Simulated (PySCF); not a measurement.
Someone meant to run HF/6-31G, IEF-PCM(water) in PySCF on C$_{2}$H$_{7}$BS$_{2}$ (SMILES CSBSC), singlet, geometry from GFN2-xTB.

Here is a job for PySCF.
```python
from pyscf import gto, scf, solvent

mol = gto.M(
    atom='''
B    -0.24831494   -0.08602288    0.15453988
H    -1.21631965   -0.53786270    0.62881117
S    -0.38046930    1.19006381   -1.07626100
C    -2.19457764    1.34637491   -1.25981995
H    -2.62554383    0.37004063   -1.45317405
H    -2.36751223    2.00442814   -2.10432250
H    -2.61576674    1.77807078   -0.35786284
S     1.34582791   -0.70336726    0.64253562
C     0.88990134   -2.03154425    1.81604384
H     0.48777459   -1.59239356    2.72315442
H     1.79973640   -2.57852874    2.03802992
H     0.16152593   -2.68976914    1.35492737
''',
    basis='6-31g',
    verbose=4,
)

mf = scf.RHF(mol)
mf = mf.PCM()
mf.with_solvent.method = 'IEF-PCM'
mf.with_solvent.eps = 1.78
mf.kernel()
```

The log (banner, timings and long lists left out):

```
PySCF version 2.14.0

[INPUT] verbose = 4
[INPUT] num. atoms = 12
[INPUT] num. electrons = 56
[INPUT] charge = 0
[INPUT] spin (= nelec alpha-beta = 2S) = 0
[INPUT] symmetry False subgroup None
[INPUT] Mole.unit = angstrom
[INPUT] Symbol           X                Y                Z      unit          X                Y                Z       unit  Magmom
[...]
nuclear repulsion = 256.366850865589
number of shells = 43
number of NR pGTOs = 186
number of NR cGTOs = 67
basis = 6-31g
ecp = {}

******** <class 'pyscf.solvent._attach_solvent.PCMRHF'> ********
method = PCMRHF
initial guess = minao
damping factor = 0
level_shift factor = 0
DIIS = <class 'pyscf.scf.diis.CDIIS'>
diis_start_cycle = 1
diis_space = 8
diis_damp = 0
SCF conv_tol = 1e-09
SCF conv_tol_grad = None
SCF max_cycles = 50
direct_scf = True
direct_scf_tol = 1e-13
******** <class 'pyscf.solvent.pcm.PCM'> (In testing) ********

WARN: PCM is an experimental feature. It is still in testing.
Features and APIs may be changed in the future.

lebedev_order = 29 (302 grids per sphere)
eps = 1.78
frozen = False
Set gradient conv threshold to 3.16228e-05
Initial guess from minao.
PCM E_diel = -0.000144449219658828
Solvent Energy = -0.000144449219658828
init E= -900.179756748923
[...]
PCM E_diel = -0.00583531810110723
Solvent Energy = -0.00583531810110723
cycle= 1 E= -899.393256334461  delta_E= 0.787  |g|= 0.372  |ddm|= 3.07
[...]
PCM E_diel = -0.00275638779856973
Solvent Energy = -0.00275638779856973
cycle= 2 E= -899.445734004025  delta_E= -0.0525  |g|= 0.156  |ddm|= 0.814
[...]
PCM E_diel = -0.00328828545314004
Solvent Energy = -0.00328828545314004
cycle= 3 E= -899.452811922272  delta_E= -0.00708  |g|= 0.0321  |ddm|= 0.225
[...]
PCM E_diel = -0.00317566253789462
Solvent Energy = -0.00317566253789462
cycle= 4 E= -899.453394334111  delta_E= -0.000582  |g|= 0.00538  |ddm|= 0.0942
[...]
PCM E_diel = -0.00317301139851629
Solvent Energy = -0.00317301139851629
cycle= 5 E= -899.453413700898  delta_E= -1.94e-05  |g|= 0.00179  |ddm|= 0.0172
[...]
PCM E_diel = -0.00317039516455833
Solvent Energy = -0.00317039516455833
cycle= 6 E= -899.453416585665  delta_E= -2.88e-06  |g|= 0.00064  |ddm|= 0.00602
[...]
PCM E_diel = -0.00316781584764484
Solvent Energy = -0.00316781584764484
cycle= 7 E= -899.453416959527  delta_E= -3.74e-07  |g|= 0.000179  |ddm|= 0.00221
[...]
PCM E_diel = -0.00316725436784113
Solvent Energy = -0.00316725436784113
cycle= 8 E= -899.453417000241  delta_E= -4.07e-08  |g|= 3.44e-05  |ddm|= 0.00083
[...]
PCM E_diel = -0.0031670894626951
Solvent Energy = -0.0031670894626951
cycle= 9 E= -899.453417001294  delta_E= -1.05e-09  |g|= 5.81e-06  |ddm|= 0.000151
[...]
PCM E_diel = -0.00316710811267422
Solvent Energy = -0.00316710811267422
cycle= 10 E= -899.453417001329  delta_E= -3.43e-11  |g|= 9.28e-07  |ddm|= 2.63e-05
[...]
PCM E_diel = -0.00316711202440995
Solvent Energy = -0.00316711202440995
Extra cycle  E= -899.453417001326  delta_E= 2.96e-12  |g|= 3.86e-07  |ddm|= 2.68e-06
converged SCF energy = -899.453417001326
```

### Question
Diagnose this run.

### Answer
The optical dielectric constant of water was typed for the static one. The run ends without an error, but with the wrong result: -899.45342 Eh against -899.45997 Eh for the correct input (4.11 kcal/mol). Mend: 78.3553.
```diff
 mf.with_solvent.method = 'IEF-PCM'
-mf.with_solvent.eps = 1.78
+mf.with_solvent.eps = 78.3553
 mf.kernel()
```
